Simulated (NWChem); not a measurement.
```
             SMILES  formula  geometry optimised at
-  ----------------  -------  ---------------------
A        [Br][SnH3]   SnH3Br          PBE0/def2-SVP
B        [Cl][SnH3]   SnH3Cl          PBE0/def2-SVP
C  [F][In]([F])[OH]   InHOF2          PBE0/def2-SVP
D         [I][SnH3]    SnH3I          PBE0/def2-SVP
```

Problem. Rank by static isotropic polarisability, lowest first, as NWChem gives it at CAM-B3LYP/def2-SVPD; def2 core potentials past Kr. Flexible species stand in one conformer each, which need not be the lowest.

Solution. C (35.0 bohr³), B (55.6 bohr³), A (64.1 bohr³), D (78.6 bohr³)
